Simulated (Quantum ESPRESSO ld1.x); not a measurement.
The numbers below are computed, except where a source is named.
Md V, 97 electrons, occupied as [Rn] 5f11. Code: ld1.x of Quantum ESPRESSO 7.5. Model: Dirac Kohn-Sham, Engel-Vosko exchange with Perdew-Wang LDA correlation, spin-unpolarised, spherical densities, point nucleus; open shells fill j = l - 1/2 first.

Unscreened Slater integrals over Kohn-Sham orbitals (cm^-1). Large and small components are both included.

integral          value
F0(5f7/2,5f7/2)  196620
F2(5f7/2,5f7/2)   98283
F4(5f7/2,5f7/2)   64458
F6(5f7/2,5f7/2)   47442
F0(5f7/2,5f5/2)  199130
F2(5f7/2,5f5/2)   99562
F4(5f7/2,5f5/2)   65326
G2(5f7/2,5f5/2)   99382
G4(5f7/2,5f5/2)   65229
G6(5f7/2,5f5/2)   48027
F0(5f7/2,6p3/2)  146910
F2(5f7/2,6p3/2)   61832
G2(5f7/2,6p3/2)   35999
G4(5f7/2,6p3/2)   27328
F0(5f7/2,6p1/2)  165410
G4(5f7/2,6p1/2)   39694
F0(5f7/2,6s1/2)  175820
G3(5f7/2,6s1/2)   53350
F0(5f5/2,5f5/2)  201740
F2(5f5/2,5f5/2)  100970
F4(5f5/2,5f5/2)   66304
F0(5f5/2,6p3/2)  147810
F2(5f5/2,6p3/2)   61071
G2(5f5/2,6p3/2)   34202
G4(5f5/2,6p3/2)   26175
F0(5f5/2,6p1/2)  166730
G2(5f5/2,6p1/2)   52336
F0(5f5/2,6s1/2)  177430
G3(5f5/2,6s1/2)   52153
F0(6p3/2,6p3/2)  127310
F2(6p3/2,6p3/2)   69935
F0(6p3/2,6p1/2)  136670
G2(6p3/2,6p1/2)   68367
F0(6p3/2,6s1/2)  141240
G1(6p3/2,6s1/2)   80493
F0(6p1/2,6p1/2)  149670
F0(6p1/2,6s1/2)  156310
G1(6p1/2,6s1/2)  108100
F0(6s1/2,6s1/2)  164200

The run behind this took 1.3 s on one thread (processor not recorded).
